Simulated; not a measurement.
**Which method gave which barrier?**

Saddle point of C$_{2}$H$_{11}$AlOSi, singlet (C₂H₇AlO ([CH3][Al]([CH3])[OH]) + SiH₄ → C₂H₉AlSi ([CH3][Al]([CH3])[SiH3]) + H₂O (still joined by a long Al–O bond); bonds formed: Al1–Si6, O2–H5; bonds broken: H5–Si6; bonds weakened to dative contacts: Al1–O2), PBE0-D4/def2-TZVP structure:

```json
{"atom": "Al1", "x (Å)": "-0.1609", "y (Å)": "0.0179", "z (Å)": "0.5267"}
{"atom": "O2", "x (Å)": "1.3502", "y (Å)": "0.9283", "z (Å)": "1.1317"}
{"atom": "C3", "x (Å)": "-1.6960", "y (Å)": "1.1994", "z (Å)": "0.2847"}
{"atom": "C4", "x (Å)": "-0.2160", "y (Å)": "-1.8244", "z (Å)": "1.1510"}
{"atom": "H5", "x (Å)": "1.4752", "y (Å)": "0.6761", "z (Å)": "-0.0704"}
{"atom": "Si6", "x (Å)": "1.1666", "y (Å)": "-0.0354", "z (Å)": "-1.8143"}
{"atom": "H7", "x (Å)": "1.2914", "y (Å)": "1.8800", "z (Å)": "1.2635"}
{"atom": "H8", "x (Å)": "-2.4890", "y (Å)": "0.7119", "z (Å)": "-0.2899"}
{"atom": "H9", "x (Å)": "-1.4423", "y (Å)": "2.1284", "z (Å)": "-0.2340"}
{"atom": "H10", "x (Å)": "-2.1295", "y (Å)": "1.4740", "z (Å)": "1.2535"}
{"atom": "H11", "x (Å)": "-0.5802", "y (Å)": "-1.8667", "z (Å)": "2.1837"}
{"atom": "H12", "x (Å)": "-0.8903", "y (Å)": "-2.4381", "z (Å)": "0.5467"}
{"atom": "H13", "x (Å)": "0.7702", "y (Å)": "-2.2956", "z (Å)": "1.1338"}
{"atom": "H14", "x (Å)": "1.3321", "y (Å)": "1.1506", "z (Å)": "-2.7036"}
{"atom": "H15", "x (Å)": "2.2931", "y (Å)": "-0.9760", "z (Å)": "-2.0711"}
{"atom": "H16", "x (Å)": "-0.0747", "y (Å)": "-0.7303", "z (Å)": "-2.2920"}
```

Program: an electronic-structure code. Basis: def2-TZVPP, with def2-QZVPP for the basis limit. Cores are frozen in the correlated methods. B3LYP uses VWN-RPA correlation. Extrapolation: Hartree–Fock as exp(−7.88 √X), correlation as X^−2.97. Four methods, as single points on the PBE0-D4 structures, gave these electronic barriers from the start structure: 138.7, 148.8, 168.8, 214.3 kJ/mol.

**Question.** The methods were, in alphabetical order, B3LYP-D4, BHLYP-D4, BLYP-D4, HF. Which gave which? (A judgement: the text doesn't fix the answer.)

**Answer.** By the calculation: BLYP-D4 138.7; B3LYP-D4 148.8; BHLYP-D4 168.8; HF 214.3 kJ/mol. For comparison, CCSD(T) at an estimated basis limit (MP2 extrapolated from triple and quadruple zeta, plus CCSD(T) − MP2 in triple zeta) gives 153.9 kJ/mol.

No T1 diagnostic of these runs exceeds 0.012.

Labels in which every atom is bracketed show which atoms are joined, not bond orders.

For scale, one of the runs: CCSD(T)/def2-TZVPP, 331 basis functions, launched by `dft run in.yaml --threads 8 --pin off --events-out ev --progress --plain --max-ram 19148MiB`. Hardware: 8 CPU threads of an Arm Neoverse V2, shared host. Wall time 3.9 min; peak host memory 14 GiB.
